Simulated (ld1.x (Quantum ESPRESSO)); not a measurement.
# How hard is this titanium (Ti) PAW potential?

| Property | Result |
| --- | --- |
| Element | Ti |
| Generator | ld1.x (Quantum ESPRESSO) 7.5 |
| Type | PAW |
| Functional | PBEsol |
| Relativity | scalar-relativistic |
| Frozen core | [Ar] |
| Valence charge | 4 |
| Reference configuration | 3d2 4s2 4p0 |
| Partial waves | 4s (bound): rcut 2.75, rcutus 3.15 bohr; 4s channel at 1.45 Ry: rcut 2.75, rcutus 3.15 bohr; 4p (bound, empty): rcut 2.55, rcutus 2.75 bohr; 4p channel at 0.85 Ry: rcut 2.55, rcutus 2.75 bohr; 3d (bound): rcut 2.00, rcutus 2.35 bohr; 3d channel at 2.6 Ry: rcut 2.00, rcutus 2.35 bohr |
| Local potential | all-electron potential smoothed inside 2.10 bohr (lloc = -1) |
| Core correction | Bessel-smoothed model core, default radius (core density twice the valence density) |
| Augmentation charge | PSQ, inside the norm-conserving radii |

The pseudo-atom Hamiltonian at the reference potential is diagonalised in spherical Bessel functions j_l(qr) that vanish at 20 bohr, with q² up to the cutoff. All-electron valence levels (Ry): 4s -0.3291, 4p -0.1065, 3d -0.3142.

Q: How do the lowest levels (Ry) of each channel move with the cutoff, and are there ghosts?

A:

| cutoff (Ry) | s #1 | s #2 | p #1 | d #1 | f #1 | Σ f·Δε (mRy) |
| --- | --- | --- | --- | --- | --- | --- |
| 8 | -0.3291 | 0.0043 | -0.1065 | 0.0312 | 0.1051 | 691.0 |
| 10 | -0.3291 | 0.0043 | -0.1065 | 0.0048 | 0.1051 | 638.1 |
| 15 | -0.3291 | 0.0043 | -0.1065 | -0.3030 | 0.1051 | 22.4 |
| 18 | -0.3291 | 0.0043 | -0.1065 | -0.3137 | 0.1051 | 1.0 |
| 25 | -0.3291 | 0.0043 | -0.1065 | -0.3139 | 0.1051 | 0.6 |
| 30 | -0.3291 | 0.0043 | -0.1065 | -0.3141 | 0.1051 | 0.2 |
| 400 | -0.3291 | 0.0043 | -0.1065 | -0.3142 | 0.1051 | 0.0 |

Result: no extra level below or beside the all-electron valence levels (s, p, d, f tested); 10 mRy is reached at 18 Ry and 1 mRy at 21 Ry.

Its largest configuration-test error is -708 meV.

Run time: the run behind this needed 1.4 s of wall time on one thread (processor not recorded).
